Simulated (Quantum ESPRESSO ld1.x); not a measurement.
These are the eigenvalues of the occupied orbitals of an atom or ion with whole-number occupations (Ry). Calculated with ld1.x of Quantum ESPRESSO 7.5: Dirac Kohn-Sham, LDA (Slater exchange, Perdew-Zunger correlation), spin-unpolarised, spherical densities, point nucleus.

| orbital | eigenvalue |
|---|---|
| 1s1/2 | -8957.66 |
| 2s1/2 | -1859.81 |
| 2p1/2 | -1802.19 |
| 2p3/2 | -1505.01 |
| 3s1/2 | -628.435 |
| 3p1/2 | -603.039 |
| 3p3/2 | -532.258 |
| 3d3/2 | -493.436 |
| 3d5/2 | -479.006 |
| 4s1/2 | -294.594 |
| 4p1/2 | -283.312 |
| 4p3/2 | -259.731 |
| 4d3/2 | -242.757 |
| 4d5/2 | -237.929 |

Which element is it, and in what charge state? The configuration may be excited. Open shells, if any, are shared by 2j + 1.

Answer. Z = 93, neptunium, charge +55: Np55+ in [Kr] 4d2. The list shows which subshells hold electrons but not how many an open one holds; the 1s level, -4478.8 hartree, gives Z - s = 94.6 by -(Z - s)^2/2, which with screening and relativity narrows Z to a few neighbours, and the depths of the outer levels then fix element, charge and occupations together.

Cost: the calculation behind this needed 0.93 s of wall time on one thread (processor not recorded).
